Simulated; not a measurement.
Q: These are the eigenvalues of the occupied orbitals of an atom or ion with whole-number occupations (eV). All-electron calculation, scalar-relativistic Kohn-Sham, r2SCAN, spin-unpolarised, spherical densities, finite nucleus; meta-GGA in the generalised Kohn-Sham scheme; Fermi nuclear charge, rms radius of each element as measured or else 0.836 A^(1/3) + 0.57 fm. Program: a radial shooting solver on a logarithmic mesh with Libxc functionals.

1s: -170044.3
2s: -33901.71
2p: -26272.80
3s: -8987.355
3p: -6931.809
3d: -5555.069
4s: -2509.136
4p: -1841.109
4d: -1314.097
4f: -806.9503
5s: -621.8374
5p: -404.1808
5d: -216.1997
6s: -103.1511
6p: -47.5563
5f: -42.5111
7s: -7.7338
6d: -5.3800

Which element is it, and in what charge state? The configuration may be excited.

A: Z = 107, bohrium, charge 0: Bh in [Rn] 5f13 6d6 7s2. The list shows which subshells hold electrons but not how many an open one holds; the 1s level, -6249 hartree, gives Z - s = 111.8 by -(Z - s)^2/2, which with screening and relativity narrows Z to a few neighbours, and the depths of the outer levels then fix element, charge and occupations together.

Cost: the run behind this took 0.24 s on one thread (processor not recorded).
